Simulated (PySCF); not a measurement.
Cost of one run: shielding job, `C#C[P@@](=O)(O)CC(F)(F)F`.

Method: GIAO PBE0/pcSseg-1 NMR shielding, non-relativistic, gas phase (PySCF 2.14.0, density-fitted response routines). Geometry: GFN2-xTB. Work: shieldings, charges and field gradients, density and orbital grids written, density fitting. A driver script takes a list of jobs; this job's settings line and coordinates (Å) are shown.

Command:
```bash
OMP_NUM_THREADS=1 python probes_run.py task.json out
```

Input:
```
{"job": {"kind": "nmr", "xc": "PBE0", "basis": "pcSseg-1"}, "charge": 0, "multiplicity": 1}
C      3.170668    -0.813056     0.525420
C      2.106150    -0.260921     0.497172
P      0.566425     0.615799     0.558851
O      0.301486     1.400064     1.759752
O      0.593771     1.478816    -0.784203
C     -0.638427    -0.744298     0.193931
C     -2.009044    -0.168736     0.414092
F     -2.108979     1.065575    -0.109600
F     -2.980204    -0.897326    -0.164906
F     -2.328147    -0.071458     1.702606
H      4.099838    -1.306623     0.528282
H      0.249117     2.358667    -0.612091
H     -0.484391    -1.585110     0.868946
H     -0.538942    -1.071865    -0.840369
```

Hardware: one thread, Arm Neoverse V1 (aarch64) (shared host). PySCF's memory limit was set to 1040 MB.

Task: How large is the basis?

Result: 197 functions for 86 electrons, with 1046 fitting functions; the fitted three-index integrals, 1046 × 197 × 198/2 numbers of 8 bytes, come to 160 MiB.

Task: How long does the run take?

Result: About 41 s. The SCF took 16 cycles.

Task: Estimate the peak memory.

Result: About 0.91 GiB. Peak memory is the resident size of the whole Python process, interpreter and libraries included.

Task: At this speed, how long would 1000 such jobs take on 16 cores, one job a core?

Result: 1000/16 gives 63 rounds of 41 s, about 43 min of wall time and 11 core-hours, if the jobs don't slow each other.

The SCF part of the output:
```
coarse grid: 13880 points
cycle   1  E = -944.9019717609  dE =  2.033e+00  |g| = 1.360e+00  |ddm| = 3.769e+00
cycle   2  E = -944.2204730113  dE =  6.815e-01  |g| = 2.353e+00  |ddm| = 3.256e+00
cycle   3  E = -945.1988129940  dE = -9.783e-01  |g| = 4.017e-01  |ddm| = 2.514e+00
cycle   4  E = -945.2292361369  dE = -3.042e-02  |g| = 1.073e-01  |ddm| = 4.197e-01
cycle   5  E = -945.2306470132  dE = -1.411e-03  |g| = 5.023e-02  |ddm| = 9.337e-02
cycle   6  E = -945.2311765275  dE = -5.295e-04  |g| = 1.786e-02  |ddm| = 4.305e-02
cycle   7  E = -945.2312497168  dE = -7.319e-05  |g| = 5.188e-03  |ddm| = 1.496e-02
cycle   8  E = -945.2312555628  dE = -5.846e-06  |g| = 9.458e-04  |ddm| = 4.268e-03
final grid: 135480 points
cycle   9  E = -945.3311718406  dE = -4.367e-05  |g| = 1.087e-02  |ddm| = 3.114e-02
cycle  10  E = -945.3311367561  dE =  3.508e-05  |g| = 1.761e-02  |ddm| = 2.408e-02
cycle  11  E = -945.3311939269  dE = -5.717e-05  |g| = 2.160e-03  |ddm| = 1.578e-02
cycle  12  E = -945.3311947816  dE = -8.548e-07  |g| = 4.668e-04  |ddm| = 2.045e-03
cycle  13  E = -945.3311948095  dE = -2.785e-08  |g| = 2.461e-04  |ddm| = 4.748e-04
cycle  14  E = -945.3311948212  dE = -1.174e-08  |g| = 9.595e-05  |ddm| = 2.012e-04
cycle  15  E = -945.3311948233  dE = -2.099e-09  |g| = 1.850e-05  |ddm| = 7.428e-05
cycle  16  E = -945.3311948234  dE = -8.004e-11  |g| = 3.903e-06  |ddm| = 1.687e-05
converged SCF energy = -945.3311948234
```

On the final grid dE counts from the start density on that grid.

Other jobs ran on the host; a repeat could differ by tens of per cent or more.
